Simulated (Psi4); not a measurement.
Input for Psi4:
```
memory 2 GB

molecule {
1 3
O    -0.00000000   -0.00000000   -0.11663637
H     0.00000000    0.00000000    0.93309097
}

set {
  basis 6-31g
  reference uks
}

energy('r2scan')
print_variables()
```

What does this run give for the nuclear repulsion energy, total energy, <S^2>, number of basis functions?


| Quantity | Result |
|---|---|
| nuclear repulsion energy | 4.0329 Eh |
| total energy | -75.197771 Ha |
| <S^2> | 2.007 |
| number of basis functions | 11 |

These values belong to the state on which the SCF converged, which isn't shown to be the lowest.
